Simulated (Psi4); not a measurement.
Cl3Si (SMILES Cl[Si](Cl)Cl), doublet, at a GFN2-xTB geometry; Psi4 1.11 with B3LYP/STO-3G.

Starting point, a job that works:

Psi4 was given this input:
```
memory 2 GB

molecule mol {
0 2
Si    0.305349    0.301083    0.303222
Cl   -0.851349   -0.875891    1.477321
Cl    1.471334   -0.855542   -0.881862
Cl   -0.871449    1.483482   -0.845170
}

set {
  basis sto-3g
  reference uks
}

energy('b3lyp')
print_variables()
```

It converges to -1651.77748 Eh.

Edit:
```diff
-energy('b3lyp')
+energy('b3lyyp')
 print_variables()
```

**Question.** What happens when this is run?

**Answer.** The functional is misspelt as b3lyyp. The program stops before any SCF cycle: `psi4.driver.p4util.exceptions.MissingMethodError: Method=b3lyyp is not available for any derivative level. Did you mean? b3lyp o3lyp x3lyp b1lyp b3lyps b3lyp5 blyp`.

Edit:
```diff
+units bohr
 }
```

**Question.** What happens when this is run?

**Answer.** Units bohr was typed over coordinates in ångström. The run ends without an error, but with the wrong result: -1643.51111 Eh against -1651.77748 Eh for the correct input (8.27 Eh). Signs: nuclear repulsion 614.42 Eh in place of 325.14 Eh.

Edit:
```diff
   basis sto-3g
-  reference uks
 }
```

**Question.** Predict the outcome of the edited job.

**Answer.** The reference was left at its restricted default for an open shell. The program stops before any SCF cycle: `Fatal Error: RHF: RHF reference is only for singlets.`.
